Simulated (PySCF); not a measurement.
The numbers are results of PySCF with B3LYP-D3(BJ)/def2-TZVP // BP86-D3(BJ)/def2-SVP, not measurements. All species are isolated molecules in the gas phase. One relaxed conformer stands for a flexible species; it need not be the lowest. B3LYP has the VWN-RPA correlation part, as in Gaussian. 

Reference species: [Ti(OCH3)4] (neutral, multiplicity 1).

| Property | Value |
|---|---|
| mean distance from the central atom to its bonded neighbours | 1.803 Å |
| LUMO | -1.07 eV |
| HOMO | -7.44 eV |

Changed species: [Nb(=O)(OCH3)3] (M = Nb, oxo; the reference has M = Ti).

### Question
Predict the effect on the mean distance from the central atom to its bonded neighbours, LUMO and HOMO.

### Answer
the mean distance from the central atom to its bonded neighbours rises by 0.059 Å, to 1.862 Å; the LUMO rises by 0.27 eV, to -0.80 eV; the HOMO drops by 0.43 eV, to -7.87 eV.
